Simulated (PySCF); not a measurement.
Orbital gap (eV) of eight silicon and germanium compounds: PBE beside r2SCAN, computed with PySCF for isolated molecules in the bases named; differences from unrounded values. The eight are the first of their class met in an unordered collection, after screening for sound electronic states; none was chosen by its value. Each molecule has one DFT geometry for both levels.

```
molecule                                                       basis  r2SCAN
---------------------------------------------------------  ---------  ------
C₂H₄FNOSi, SMILES C([SiH2]N=C=O)F                          def2-TZVP    7.05
CH7FOSi2, SMILES OC[SiH2][SiH2]F                           def2-TZVP    5.47
C2H5NOSi, SMILES [SiH2](O)CC#N                             def2-TZVP    7.12
Si(H)2(Br)(OMe) (CH₅BrOSi), SMILES CO[SiH2]Br              def2-TZVP    7.13
CH5FO3Si, SMILES CO[Si](O)(O)F                             def2-TZVP    7.57
C3H5NOSi, SMILES N1[Si@@H](C=CC=1)O                        def2-TZVP    3.23
Si(F)(Cl)2(vinyl) (C2H3Cl2FSi), SMILES C(=C)[Si](Cl)(Cl)F  def2-TZVP    5.70
Si(Cl)2(OH)(NH2) (Cl2H3NOSi), SMILES N[Si](O)(Cl)Cl        def2-TZVP    6.90
```

**Question.** Estimate the PBE values and say how PBE differs from r2SCAN over the set. (Estimate from the structure and the level; the computed values follow.)

**Answer.** 
```json
[
 {"molecule": "C₂H₄FNOSi, SMILES C([SiH2]N=C=O)F", "PBE": "6.34", "difference": "-0.70"},
 {"molecule": "CH7FOSi2, SMILES OC[SiH2][SiH2]F", "PBE": "4.84", "difference": "-0.62"},
 {"molecule": "C2H5NOSi, SMILES [SiH2](O)CC#N", "PBE": "6.40", "difference": "-0.72"},
 {"molecule": "Si(H)2(Br)(OMe) (CH₅BrOSi), SMILES CO[SiH2]Br", "PBE": "6.38", "difference": "-0.75"},
 {"molecule": "CH5FO3Si, SMILES CO[Si](O)(O)F", "PBE": "6.53", "difference": "-1.05"},
 {"molecule": "C3H5NOSi, SMILES N1[Si@@H](C=CC=1)O", "PBE": "2.82", "difference": "-0.41"},
 {"molecule": "Si(F)(Cl)2(vinyl) (C2H3Cl2FSi), SMILES C(=C)[Si](Cl)(Cl)F", "PBE": "5.26", "difference": "-0.44"},
 {"molecule": "Si(Cl)2(OH)(NH2) (Cl2H3NOSi), SMILES N[Si](O)(Cl)Cl", "PBE": "6.04", "difference": "-0.86"}
]
```
PBE lies below r2SCAN in 8 and above it in 0 of the eight; the mean signed difference is -0.69 and the largest -1.05 eV.
